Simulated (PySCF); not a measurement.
**NbCpOF2: computed shieldings and shifts**

NbCpOF2, C5H5F2NbO, point group C1.

Geometry:
```tsv
atom	x (Å)	y (Å)	z (Å)
Nb1	0.144	0.002	-1.373
C2	-1.259	-0.073	0.761
C3	-0.493	1.113	0.774
C4	0.882	0.755	0.806
C5	0.962	-0.659	0.806
C6	-0.362	-1.169	0.761
H7	-2.345	-0.135	0.697
H8	-0.884	2.129	0.734
H9	1.727	1.443	0.811
H10	1.881	-1.245	0.806
H11	-0.637	-2.222	0.715
O12	1.728	-0.013	-1.973
F13	-0.667	1.520	-2.132
F14	-0.696	-1.490	-2.150
```

GIAO calculations in PySCF on the PBE0-D3(BJ)/def2-SVP structure: isolated species, scalar relativity only through the core potential, equivalent atoms averaged; basis pcSseg-1 (def2-TZVP on Nb).

(1) Give the isotropic shieldings (ppm) with KT2, PBE0.

(2) And the chemical shifts, against references computed in the same way?

(3) Which part of the shielding of F13/F14 depends on the functional?

Answers

(1) 
```
             atoms                             environment     KT2    PBE0
           F13/F14                   fluorine bonded to Nb    52.1    92.1
               O12                     oxygen bonded to Nb  -549.4  -627.3
    C2/C3/C4/C5/C6             carbon bonded to 2 C, Nb, H    73.3    65.6
  H7/H8/H9/H10/H11  hydrogen on a carbon bonded to 2 C, Nb   24.75   24.65
HOMO–LUMO gap (eV)                                       –    3.69    5.81
```

(2) 
| atoms | nucleus, reference | KT2 | PBE0 |
| --- | --- | --- | --- |
| F13/F14 | $^{19}$F, CFCl3 | 86.5 | 85.2 |
| O12 | $^{17}$O, H2O | 880.0 | 961.9 |
| C2/C3/C4/C5/C6 | $^{13}$C, TMS | 109.9 | 118.8 |
| H7/H8/H9/H10/H11 | $^{1}$H, TMS | 6.43 | 6.61 |

(3) Diamagnetic: KT2 474, PBE0 474 ppm; paramagnetic: KT2 -422, PBE0 -382 ppm. The diamagnetic part, set mainly by inner electrons, hardly moves; the paramagnetic part goes with low-lying magnetically allowed excitations and carries the spread.

Nb is described by an effective core potential, so it has no shielding of its own here; spin–orbit effects on the atoms bonded to it, which can be large, are absent, and the values of these neighbours are rough. Unscaled 19F shifts against computed CFCl3 carry errors that often reach 10 to 50 ppm. Unscaled 17O shifts of doubly bonded oxygen tend to come out too high, by tens of ppm or more. Experimental scales use liquid or dissolved standards, which lie at an offset from isolated H2O (liquid H2O: subtract about 36 ppm).

Wall times with 14 atoms in the input: PBE0/pcSseg-1 Nb:def2-TZVP NMR shielding, 1.9 min; KT2/pcSseg-1 Nb:def2-TZVP NMR shielding, 2.4 min. They ran on one thread of Intel Xeon at 2.5 GHz. Each time covers all that its run computed. The hosts were shared, so the times are rough.
